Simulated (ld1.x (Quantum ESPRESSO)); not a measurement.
# Ta (Z = 73): PAW pseudisation with PBEsol, scalar-relativistic reference atom.

Input for ld1.x (Quantum ESPRESSO) 7.5:

```
&input
   title='Ta', zed=73., rel=1, dft='PBESOL', iswitch=3,
   config='[Xe] 4f14 5d3 5f-2 6s2 6p0',
   nld=4, rlderiv=4.30, eminld=-2.0, emaxld=5.0, deld=0.02
 /
 &inputp
   pseudotype=3, lpaw=.true., tm=.true., lloc=-1, rcloc=2.05,
   nlcc=.true., new_core_ps=.true., rcore=1.35,
   which_augfun='PSQ', rmatch_augfun=1.30,
   file_pseudopw='Ta.UPF', file_wfcaegen='ae.wfc', file_wfcncgen='nc.wfc', file_beta='beta', file_chi='chi', file_wfcusgen='us.wfc'
 /
8
6S  1  0   2.00   0.00  1.75  2.20  0.0
6S  1  0   0.00   3.60  1.75  2.20  0.0
6P  2  1   0.00   0.00  3.30  3.95  0.0
6P  2  1   0.00   0.25  3.30  3.95  0.0
5D  3  2   3.00   0.00  2.75  3.05  0.0
5D  3  2   0.00   3.00  2.75  3.05  0.0
5F  4  3  -2.00  -0.10  3.00  3.25  0.0
5F  4  3  -2.00   1.65  3.00  3.25  0.0
 &test
   configts(1)='5d3 6s2 6p0'
 /
```

Command:

```bash
ld1.x < Ta.in > Ta.out
```

Output (shortened: banner, matrices, multipoles, cross overlaps and the repeated all-electron block are left out):

```
[... start of the log left out ...]
     s(4F/4F) =  1.000000  <r> =   0.6395  <r2> =    0.5212  r(max) =   0.4424
     s(5D/5D) =  1.000000  <r> =   2.2525  <r2> =    6.2789  r(max) =   1.5833
     s(6S/6S) =  1.000000  <r> =   3.2856  <r2> =   12.3168  r(max) =   2.7789
     s(6P/6P) =  1.000000  <r> =   4.9024  <r2> =   28.2110  r(max) =   3.8460

     ------------------------ End of All-electron run ------------------------

     --------------------- Generating PAW atomic setup --------------------

      Generating local potential from pseudized AE potential:
      Matching radius rcloc =   2.0500

      Local pseudo, rcloc= 2.033 Estimated cut-off energy=     6.06 Ry

      Computing core charge for nlcc:

       r > 1.36 : true rho core
      Core charge pseudized with two Bessel functions
      Integrated core pseudo-charge :  18.30
      Wfc-us  6S rcutus= 2.191  Estimated cut-off energy=    24.72 Ry
      Wfc-us  6S rcutus= 2.191  Estimated cut-off energy=    13.71 Ry
      Wfc-us  6P rcutus= 3.993  Estimated cut-off energy=     4.73 Ry
      Wfc-us  6P rcutus= 3.993  Estimated cut-off energy=     5.48 Ry
      Wfc-us  5D rcutus= 3.033  Estimated cut-off energy=    12.70 Ry
      Wfc-us  5D rcutus= 3.033  Estimated cut-off energy=    13.74 Ry
      Wfc-us  5F rcutus= 3.269  Estimated cut-off energy=    12.98 Ry
      Wfc-us  5F rcutus= 3.269  Estimated cut-off energy=    15.31 Ry

     Required augmentation: PSQ   radius:    1.300000

 %%%%%%%%%%%%%%%%%%%%%%%%%%%%%%%%%%%%%%%%%%%%%%%%%%%%%%%%%%%%%%%%%%%%%%%%%%%%%%
     Error in routine find_q (1):
     problem finding q
 %%%%%%%%%%%%%%%%%%%%%%%%%%%%%%%%%%%%%%%%%%%%%%%%%%%%%%%%%%%%%%%%%%%%%%%%%%%%%%

     stopping ...
```

The run stopped because no Bessel wave vectors were found for the pseudised augmentation function at its matching radius.

The run took about 0.16 s on one core of a shared server CPU.
